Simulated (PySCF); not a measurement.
Inner-shell spinors of the heavy atoms in `[O+]#[C-]->[W-]([Cl])(<-[C-]#[O+])(<-[C-]#[O+])(<-[C-]#[O+])<-[C-]#[O+]`, [C₅ClO₅W]-

Geometry (Å), atoms numbered from 1 in this order:
```xyz
12

W     0.0086   -0.0057    0.2094
Cl   -0.0074   -0.0250    2.7765
C     0.0196    0.0008   -1.7664
O     0.0263    0.0016   -2.9324
C     2.0670    0.0051    0.2281
O     3.2176    0.0094    0.2029
C    -2.0492   -0.0187    0.2078
O    -3.1997   -0.0259    0.1738
C    -0.0033    2.0517    0.2483
O    -0.0085    3.2024    0.2471
C     0.0198   -2.0640    0.2331
O     0.0247   -3.2146    0.2228
```

Total charge -1.

Level of theory for the core levels: PBE0/pcSseg-1 (x2c-TZVPall-2c with s functions decontracted on W, pcSseg-1 with s functions decontracted on Cl), isolated molecule, Gaussian nuclear model, PBE0-D3(BJ)/def2-SVP geometry (PySCF 2.14.0).

Spinor energies are not binding energies: they lack relaxation and carry the functional's self-interaction error, while the splittings of deep shells compare well with spectra.

Task: List the spinor energies −ε of W1 between 25 eV and 9 keV with their spin–orbit splittings (two-component X2C with spin–orbit coupling (screened-nuclear two-electron part)).

Result: 
```tsv
shell	−ε (eV)	splitting (eV)
3s	2777.1	
3p1/2	2541.0	293.44
3p3/2	2247.5	
3d3/2	1851.5	63.49
3d5/2	1788.1	
4s	576.6	
4p1/2	478.3	68.23
4p3/2	410.1	
4d3/2	248.67	12.72
4d5/2	235.96	
4f5/2	32.61	2.20
4f7/2	30.41	
5s	77.68	
5p1/2	48.01	9.74
5p3/2	38.27
```

Timing: the PySCF run behind this (12 atoms in its input) took 24 min (wall time) on one thread of Arm Neoverse V1, with a peak memory of 2.5 GiB. The host was shared with other jobs, which can slow a run.
